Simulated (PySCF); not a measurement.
Nitrogen placed at different ring positions: biphenyl 2N. All species are isolated molecules in the gas phase. One relaxed conformer stands for each flexible species; it need not be the lowest. Strings in code marks are SMILES.

The T1 excitation (TDA) from two functionals at the same geometries (B3LYP-D3(BJ)/def2-SVP), both in PySCF: PBE-D3(BJ)/def2-TZVP and TPSSh-D3(BJ)/def2-TZVP. Excitations are Tamm–Dancoff values on a coarser integration grid. The basis has no diffuse functions, so Rydberg states are missing or too high.

| species | PBE-D3(BJ)/def2-TZVP (eV) | TPSSh-D3(BJ)/def2-TZVP (eV) |
|---|---|---|
| `c1ccc(-c2ccccc2)cc1` (C–C–C–C torsion 37°) | 3.45 | 3.49 |
| `c1cc(-c2ccncc2)ncc1` (N–C–C–C torsion 1°) | 3.00 | 3.36 |
| `c1nccc(-c2ccncc2)c1` (C–C–C–C torsion 34°) | 3.16 | 3.64 |
| `c1cncc(-c2cccnc2)c1` (C–C–C–C torsion 37°) | 3.39 | 3.53 |
| `c1ccccc1-c1cncnc1` (C–C–C–C torsion 37°) | 3.27 | 3.52 |
| `c1ccc(-c2ncccn2)cc1` (C–C–C–N torsion 180°) | 3.14 | 3.30 |

Over these rows, drawn at random from the members with no instability flagged (it was tested for open shells, ions and some series alone), PBE minus TPSSh-D3(BJ): mean -0.24 eV, from -0.48 eV to -0.03 eV.
